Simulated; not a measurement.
All-electron atom: the cerium ion Ce3+ in [Xe] 4f1 (the NIST ground configuration). All-electron calculation, Dirac Kohn-Sham, PBEsol, spin-unpolarised, spherical densities, finite nucleus; open shells fill j = l - 1/2 first; Fermi nuclear charge, rms radius 4.8771 fm. Program: a radial shooting solver on a logarithmic mesh with Libxc functionals.

X-ray form factor f0, the Fourier transform of the density (f0(0) = 55):

| sin(theta)/lambda (1/angstrom) | f0 (electrons) |
|---|---|
| 0.05 | 54.307 |
| 0.1 | 52.375 |
| 0.15 | 49.583 |
| 0.2 | 46.385 |
| 0.25 | 43.168 |
| 0.3 | 40.173 |
| 0.4 | 35.131 |
| 0.5 | 31.131 |
| 0.6 | 27.781 |
| 0.8 | 22.482 |
| 1 | 18.890 |
| 1.25 | 15.988 |
| 1.5 | 13.760 |
| 2 | 9.863 |

Time and hardware: the run behind this needed 0.16 s of wall time on one thread (processor not recorded).
